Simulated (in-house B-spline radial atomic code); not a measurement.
A run on B (an excited or competing configuration) that did not converge. Method: non-relativistic wB97X, spin-polarised, spherical fractional occupations, point nucleus; computed with a B-spline radial code for spherical atoms. In the input, 2p2,3 would mean two up and three down electrons.

Command:
```bash
python run_scf.py task.json out
```
Settings:
```
Z                5
configuration    1s2 2s2 3s0,1
hamiltonian      nr
method           wb97x
spin_polarised   True
```

First and last ten iterations of the last attempt (damped for 15 steps, keeping 80 % of the old Fock matrix, then DIIS):
```
 iter        energy (Eh)    residual
    1         -23.977465    9.80e-02
    2         -24.443737    2.34e-02
    3         -24.447140    1.89e-02
    4         -24.449644    1.53e-02
    5         -24.451540    1.31e-02
    6         -24.453030    1.33e-02
    7         -24.454242    1.33e-02
    8         -24.455218    1.23e-02
    9         -24.455926    9.62e-03
   10         -24.456383    6.77e-03
  111         -24.457791    1.95e-06
  112         -24.457791    1.24e-06
  113         -24.457791    1.31e-06
  114         -24.457791    2.05e-06
  115         -24.457791    1.63e-06
  116         -24.457791    1.45e-06
  117         -24.457791    1.31e-06
  118         -24.457791    2.09e-06
  119         -24.457791    3.19e-06
  120         -24.457791    4.17e-06
 not converged after 120 iterations
```

The smallest residual met was 1.2e-06; the threshold is about 1e-07. Over the last five steps the energy moves by less than 1e-08 hartree, but the orbitals didn't meet the threshold. Time taken, with all properties: 2.3 s on 1 thread of Arm Neoverse N1, with other jobs on the host.
